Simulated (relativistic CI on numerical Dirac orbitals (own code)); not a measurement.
# Level scheme of Mt²⁺

Computed by Dirac-Coulomb-Breit CI, orbitals from a KLI potential per configuration, QED by a radiative potential, valence Slater integrals scaled by 0.85, P86 correlation energy added to each configuration (own radial code, finite nucleus).

CI space (outside the closed core [Rn] 5f14): 6d5 7s2, 6d6 7s, 6d7, 6d5 7s 7p, 6d6 7p, 6d4 7s2 7p, 6d6 7d, 6d4 7s2 6f, 6d6 6f, 6d6 8s, 6d5 7s 8s, 6d4 7s2 8s, 6d3 7s2 8s2, 6d3 7s 7p 8s2, 6d2 7s2 7p 8s2, 6d2 7s2 6f 8s2. Double excitations out of closed p, d and f shells are left out; levels of such configurations are missing from the list, as are those of other unlisted configurations, and high levels can miss mixing partners.

The lowest level is 6d5 7s2 4P_5/2, with 21 % of that term; Hund's rules for 6d5 7s2 give 6S with J = 5/2, of which the calculation keeps J, while another term leads.

```
No.  Configuration  Term     J  E (cm⁻¹)   %  Next component (%)  Landé g
  1        6d5 7s2    4P   5/2       0.0  21        21 6d6 7s 4P    1.552
  2         6d6 7s    6D   9/2      67.4  70               23 4F    1.477
  3         6d6 7s    6D   7/2    8168.6  72               15 4F    1.478
  4         6d6 7s    6D   3/2    8678.9  34               22 4P    1.542
  5         6d6 7s    6D   5/2    8851.1  40               16 4P    1.563
  6         6d6 7s    6D   1/2   12042.8  51               25 4P    2.822
  7         6d6 7s    2D   3/2   13802.7  21           13 6d7 2D    0.979
  8        6d5 7s2    6S   5/2   14499.8  41               13 2F    1.411
  9         6d6 7s    4D   7/2   16128.7  20               16 2F    1.198
 10            6d7    4F   9/2   16239.1  54               13 2G    1.311
 11         6d6 7s    4G   9/2   19364.3  27               18 2G    1.170
 12        6d5 7s2    4G   5/2   19668.1  17        16 6d6 7s 4F    1.038
 13         6d6 7s    6D   3/2   19734.0  42       14 6d5 7s2 4P    1.670
 14        6d5 7s2    4G   7/2   20653.1  25        18 6d6 7s 4G    1.070
 15        6d5 7s2    4P   1/2   20701.4  27        26 6d6 7s 4P    2.548
 16            6d7    4F   7/2   21022.5  19       14 6d5 7s2 4F    1.177
 17         6d6 7s    4G  11/2   22037.5  45               23 4H    1.219
 18         6d6 7s    6D   5/2   22555.5  36               11 2D    1.394
 19        6d5 7s2    4G   9/2   25290.2  30               13 2G    1.115
 20         6d6 7s    4H  13/2   25529.8  84               16 2I    1.206
 21         6d6 7s    2S   1/2   26687.1  23               22 4D    1.319
 22        6d5 7s2    4D   5/2   27353.5  24        23 6d6 7s 4D    1.338
 23         6d6 7s    4F   3/2   27655.9  33       15 6d5 7s2 4D    0.874
 24         6d6 7s    4D   7/2   27771.1  33           16 6d7 4F    1.191
 25        6d5 7s2    2H  11/2   27960.4  26        23 6d6 7s 4H    1.127
 26         6d6 7s    4F   5/2   29387.6  19               18 2F    1.037
 27         6d6 7s    4D   3/2   30635.6  24               13 2D    1.033
 28        6d5 7s2    4G   5/2   31316.3  24           12 6d7 2D    1.017
 29         6d6 7s    4D   1/2   31418.6  44       40 6d5 7s2 4D    0.320
 30         6d6 7s    4H  11/2   32338.1  26               25 2H    1.102
 31         6d6 7s    4H   9/2   32521.8  37               26 2G    1.089
 32         6d6 7s    4H   7/2   32664.3  21           20 6d7 4F    1.097
 33         6d6 7s    4F   3/2   33878.6  18               16 4D    0.956
 34         6d6 7s    4D   7/2   34994.7  29               19 4G    1.186
 35         6d6 7s    4D   5/2   35228.3  48               11 4G    1.250
 36        6d5 7s2    2D   5/2   36008.7  17        16 6d6 7s 4G    1.112
 37         6d6 7s    4D   3/2   36186.2  22       22 6d5 7s2 2D    0.918
 38            6d7    2G   9/2   36379.7  27        26 6d6 7s 4H    1.097
 39         6d6 7s    4D   1/2   38069.4  47               17 2S    1.040
 40      6d5 7s 7p   8P°   5/2   38265.5  60              18 6P°    2.067
 41            6d7    2G   7/2   38290.8  31        20 6d6 7s 2G    0.933
 42         6d6 7s    2D   5/2   38903.4  16               14 4D    1.310
 43         6d6 7s    4F   9/2   39307.8  30               17 2G    1.180
 44            6d7    2P   3/2   39358.9  24       21 6d5 7s2 2D    1.152
 45         6d6 7s    2D   5/2   39360.6  22           16 6d7 4F    1.146
```

Energies count from the lowest computed level; ° marks odd parity.

The mean weight of the leading LS term, summed over parents, in these 45 levels is 33 %, and that of the leading jj configuration (from the same eigenvectors) 43 %, so jj coupling describes them better and the LS labels are nominal.

For a near-neutral ion this model can misplace configurations by up to about 10,000 cm⁻¹ (more where the count of f electrons changes) and terms by 10 to 25 % of their spread. Rates follow the energies as ν³ (E1, M1) or ν⁵ (E2), so they and the lifetimes can be off by large factors. The fine structure of a lone outer electron comes out too small, for d and f at times inverted, and misplaced configurations move strength between like terms.

LS names give the leading component of a level, which can be under half, so a name can repeat, a term be missing and a line seem to break the LS rules.

The calculation behind this took 3.1 s (wall time) on one thread of Arm Neoverse V2. The host was shared with other jobs.
